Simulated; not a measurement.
Reactions of BH7OSSi2 (`[SiH3]O[SiH2]BS`).

Gas-phase electronic energies from the program, PBE0-D4/def2-TZVP geometries. CCSD(T)/CBS is the MP2 limit (def2-TZVPP, def2-QZVPP) plus CCSD(T) − MP2 in def2-TZVPP, frozen cores. This one scheme is used for every species. DFT in def2-TZVPP. For Se outer-core shells are correlated without core-valence functions, which leaves a few kJ/mol of doubt a bond. Scalar relativity is left out up to krypton. Each species was taken in one conformer, which may not be the lowest.

```tsv
reaction	r2SCAN-D4 (eV)	HF/CBS(def2) (eV)	B2PLYP (eV)
`[SiH3]O[SiH2]BS` + H–F → `FBS` + disiloxane	-1.40	-1.78	-1.50
`[SiH3]O[SiH2]BS` + CH₃OH → `CO[SiH2]O[SiH3]` + `BS`	-1.22	-1.55	-1.32
`[SiH3]O[SiH2]BS` + `CSS` → `SBS` + `CS[SiH2]O[SiH3]`	-1.86	-1.88	-1.85
`[SiH3]O[SiH2]BS` → `OB(S)[SiH2][SiH3]`	0.65	1.12	0.81
`[SiH3]O[SiH2]BS` + silanol → `[SiH3]O[SiH2]O[SiH3]` + `BS`	-1.38	-1.80	-1.49
`[SiH3]O[SiH2]BS` + `CC[SiH2][SiH3]` → `CC[SiH2]O[SiH3]` + `[SiH3][SiH2]BS`	-0.14	-0.15	-0.13
`[SiH3]O[SiH2]BS` + `C[SeH]` → `SB[SiH2][SeH]` + `CO[SiH3]`	0.93	1.07	0.99
`[SiH3]O[SiH2]BS` + `CB(N)Cl` → `C[SiH2]BS` + `NB(Cl)O[SiH3]`	0.05	0.08	0.07
`[SiH3]O[SiH2]BS` + `C[O][AlH][NH2]` → `N[SiH2]O[SiH3]` + `C[O][AlH][BH]S`	0.45	0.36	0.43
`[SiH3]O[SiH2]BS` + `OB[NH][AlH2]` → `OBBS` + `[AlH2][NH][SiH2]O[SiH3]`	0.51	0.31	0.44
```

Q: Give the CCSD(T)/CBS values in the same order. (Estimate.)

A: the program gave: -1.33, -1.26, -1.86, 0.78, -1.44, -0.13, 0.96, 0.08, 0.42, 0.45 eV.

Largest T1 diagnostic: 0.016, for `OBBS`.

Wall-clock times of runs on species here (2 to 15 atoms): PBE0-D4/def2-TZVPP single point (28 runs), 0.15 to 6 s each on 2 to 4 threads, plus one NVIDIA H100 GPU for one of the runs; PBE0-D4/def2-TZVP vibrational analysis (22 runs), 1.2 s to 4.2 min each on 2 to 4 threads. They ran on various AMD EPYC, Arm Neoverse and Intel Xeon processors (where recorded). Some hosts and some GPUs were shared, so the times are rough. The program was a development build.
